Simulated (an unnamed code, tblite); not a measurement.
Cost and result up the ladder for BeMeEt (C3H8Be) (12 atoms). Total charge 0; singlet. Geometry: PBE-D4/def2-SVP.

```xyz
12

Be   -0.544   -0.562    0.166
C    -2.182   -0.882    0.377
H    -2.776   -0.666   -0.540
H    -2.630   -0.270    1.192
H    -2.383   -1.945    0.637
C     1.101   -0.239   -0.045
C     1.493    1.215   -0.387
H     1.493   -0.924   -0.836
H     1.642   -0.561    0.878
H     2.590    1.346   -0.510
H     1.023    1.559   -1.333
H     1.173    1.928    0.402
```

The unnamed code on 4 threads of Arm Neoverse V2 on a shared host; xTB runs through tblite. Times are rough, summed over both states, and most runs start from the orbitals of an earlier one. PBE0-D4/def2-TZVP serves as the yardstick here, not as an exact answer. The other state is a doublet.

The xTB rows come from tblite.

Raw xTB energies of ions are shifted by several eV.

```json
{"level": "GFN2-xTB", "functions": "24", "vertical IE (eV)": "12.84", "difference from PBE0-D4/def2-TZVP (eV)": "3.11"}
{"level": "GFN1-xTB", "functions": "32", "vertical IE (eV)": "14.17", "difference from PBE0-D4/def2-TZVP (eV)": "4.44"}
{"level": "PBE-D4/def2-TZVP (with forces)", "functions": "160", "wall time": "2.8 s", "vertical IE (eV)": "9.43", "difference from PBE0-D4/def2-TZVP (eV)": "-0.30"}
{"level": "PBE0-D4/def2-TZVP", "functions": "160", "wall time": "3.1 s", "vertical IE (eV)": "9.73", "difference from PBE0-D4/def2-TZVP (eV)": "0.00"}
{"level": "r2SCAN-D4/def2-TZVP", "functions": "160", "wall time": "5.3 s", "vertical IE (eV)": "9.50", "difference from PBE0-D4/def2-TZVP (eV)": "-0.23"}
```
